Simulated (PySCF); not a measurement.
Species: W(SMe2)(CO)5, C7H6O5SW (singlet state).
Bonds: W1–S2, W1–C11, W1–C13, W1–C15, W1–C17, W1–C19, S2–C3, S2–C4, C11–O12, C13–O14, C15–O16, C17–O18, C19–O20. Hydrogens: H5, H6, H7 on C3; H8, H9, H10 on C4.

Method: PBE0-D3(BJ)/def2-SVP geometry optimisation, gas phase, def2 core potentials past Kr in PySCF 2.14.0; density fitting, grid level 1; the optimiser is geomeTRIC in internal coordinates, started from a GFN2-xTB structure with every atom displaced at random (about 0.03 Å).

Geometry at step 2:
```
atom  x, y, z in Å
W1      0.5213   -0.0187   -1.1268
S2      0.4036   -0.0349    1.4738
C3     -0.7414   -1.3655    1.9222
C4     -0.5907    1.3815    1.9691
H5     -1.6804   -1.2806    1.3532
H6     -0.9248   -1.3399    3.0057
H7     -0.2342   -2.3031    1.6736
H8     -1.5462    1.4143    1.4309
H9     -0.7860    1.3344    3.0398
H10    -0.0121    2.2944    1.7465
C11     0.6209   -0.0275   -3.1196
O12     0.6782   -0.0232   -4.2692
C13     2.5755    0.0083   -0.9252
O14     3.7148    0.0200   -0.8164
C15    -1.5227    0.0042   -1.2981
O16    -2.6634    0.0663   -1.3972
C17     0.5466    2.0222   -1.2192
O18     0.5441    3.1668   -1.2703
C19     0.5003   -2.0784   -1.0551
O20     0.4591   -3.2262   -1.0182
```

Q: Give the atomic forces at this geometry.

A: 
```
atom  Fx (eV/Å)  Fy (eV/Å)  Fz (eV/Å)
  W1     -0.036     -0.182      0.176
  S2     -0.147     -0.046     -0.163
  C3      0.079      0.120      0.017
  C4      0.047      0.322     -0.178
  H5      0.074     -0.019      0.065
  H6     -0.050      0.031     -0.009
  H7     -0.020     -0.116     -0.061
  H8     -0.009     -0.031     -0.150
  H9      0.013     -0.012      0.378
 H10     -0.082     -0.185      0.001
 C11      0.247     -0.116     -0.115
 O12     -0.061      0.004      0.030
 C13      0.116     -0.090     -0.109
 O14     -0.027      0.030      0.002
 C15      0.102      0.152      0.133
 O16     -0.148     -0.078     -0.015
 C17     -0.142      0.084      0.163
 O18      0.052      0.170     -0.050
 C19     -0.073     -0.335     -0.119
 O20      0.065      0.297      0.003
```

The largest, 0.38 eV/Å, acts on H9 (C4 within 3 % of it); the rms over all components is 0.131 eV/Å. The forces sum to zero within rounding, as they must for an isolated molecule in no field.

Q: Give the force on H9 in Eh/bohr and in nN.

A: 0.378 eV/Å ÷ 51.422 = 0.00736 Eh/bohr, and 0.378 eV/Å × 1.602 = 0.61 nN.

Q: How far is this geometry from the end of the optimisation?

A: 0.038 eV above it, and 0.079 Å rms away after alignment. The bonds farthest from their final lengths, with half the difference of the two atoms' forces along the bond (positive lengthens):

```csv
bond,now (Å),final (Å),force along bond (eV/Å)
W1–S2,2.603,2.583,-0.17
W1–C17,2.043,2.059,+0.13
C4–H9,1.089,1.099,+0.28
S2–C4,1.800,1.807,+0.09
W1–C11,1.995,2.001,+0.15
C4–H10,1.103,1.098,-0.26
```

The angle farthest from its final value is C11–W1–C15, 88.1° against 90.9°.

Of the 3 listed bonds off by 0.010 Å or more, this force points towards the final length in 3.

The cost below is that of the whole optimisation. Hardware: 2 threads, AMD EPYC 9R45 (x86_64), on a shared host. Cost: 3.0 min wall, 7.5 min CPU, 1.9 GiB resident at most.
